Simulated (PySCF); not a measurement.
InAt⁺ at UHF-CCSD

Level: UHF-CCSD. PySCF, scalar-relativistic core potentials, basis sets In cc-pVDZ-PP with ECP28, At cc-pVDZ-PP with ECP60.

```json
{
 "state": "²Π (doublet), unpaired electrons π ↑",
 "bond length": "3.519 Å",
 "harmonic wavenumber": "62.3 cm⁻¹",
 "force constant": "0.170 mdyn/Å",
 "rotational constant Be": "0.01833 cm⁻¹",
 "anharmonicity ωexe": "0.331 cm⁻¹",
 "vibration–rotation constant αe": "0.000106 cm⁻¹"
}
```

Correlated steps freeze 8 core orbitals. Spin–orbit coupling is left out, which matters for elements this heavy, above all for dissociation energies. The state is the lowest determinant that a PBE0 search found; another state may lie lower at other levels.
